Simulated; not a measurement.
**Which method gave which barrier?**

Saddle point of CH$_{10}$N$_{2}$Si, closed shell (SiNH₅ ([NH2][SiH3]) + CH₅N ([CH3][NH2]) → CH₇NSi ([CH3][NH][SiH3]) + NH₃; bonds formed: Si1–N7, N2–H6; bonds broken: Si1–N2, H6–N7), PBE0-D4/def2-TZVP structure:

Si1  (-0.800, 0.021, -0.999)
N2  (-0.653, -1.591, 0.047)
H3  (0.383, 0.578, -1.737)
H4  (-2.008, 0.856, -0.698)
H5  (-1.393, -0.754, -2.176)
H6  (-0.266, -0.800, 0.843)
N7  (0.012, 0.582, 0.730)
C8  (1.408, 0.971, 0.725)
H9  (-1.538, -2.055, 0.219)
H10  (0.002, -2.275, -0.311)
H11  (-0.550, 1.278, 1.203)
H12  (1.610, 1.830, 0.070)
H13  (1.770, 1.215, 1.730)
H14  (2.023, 0.144, 0.353)
(Å)

Basis: def2-TZVPP, with def2-QZVPP for the basis limit; cores frozen in the correlated methods. B3LYP uses VWN-RPA correlation. Extrapolation: Hartree–Fock as exp(−7.88 √X), correlation as X^−2.97. Four methods, as single points on the PBE0-D4 structures, gave these electronic barriers from the start structure: 1.138, 1.448, 1.620, 2.172 eV.

Problem. The methods were, in alphabetical order, B3LYP-D4, BHLYP-D4, HF, PBE-D4. Which gave which? (A judgement: the text doesn't fix the answer.)

Solution. Computed: PBE-D4 1.138; B3LYP-D4 1.448; BHLYP-D4 1.620; HF 2.172 eV. For comparison, CCSD(T) at an estimated basis limit (MP2 extrapolated from triple and quadruple zeta, plus CCSD(T) − MP2 in triple zeta) gives 1.461 eV.

No T1 diagnostic of these runs exceeds 0.010.

Labels in which every atom is bracketed show which atoms are joined, not bond orders.

For scale, one of the runs: CCSD(T)/def2-TZVPP, 275 basis functions, launched by `dft run in.yaml --threads 8 --pin off --events-out ev --progress --plain --max-ram 19148MiB`. The run took 110 s on 8 CPU threads of an Arm Neoverse V1 (shared host), with 7.5 GiB of host memory at its peak.
